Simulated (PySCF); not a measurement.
Ga(H)2(Me)(PH3) (CH8GaP), SMILES P.[GaH2][CH3] (of its parts, which are bonded in the computed structure), neutral, multiplicity 1.

Geometry optimised at r2SCAN-D4/def2-SVP. The structure was generated by enumeration; whether it is a known compound was not checked.

Method: B3LYP/def2-TZVP run with PySCF.

Symmetry labels are those of the subgroup Cs that the program uses (full group Cs).

Computed valence orbital energies around the gap with their symmetry:
```tsv
orbital	symmetry	energy (eV)
HOMO−7	A'	-11.89
HOMO−6	A"	-11.79
HOMO−5	A'	-11.78
HOMO−4	A"	-10.38
HOMO−3	A'	-10.34
HOMO−2	A'	-8.41
HOMO−1	A"	-7.45
HOMO	A'	-7.22
LUMO	A'	-0.38
LUMO+1	A"	-0.26
LUMO+2	A'	-0.12
LUMO+3	A'	0.81
```
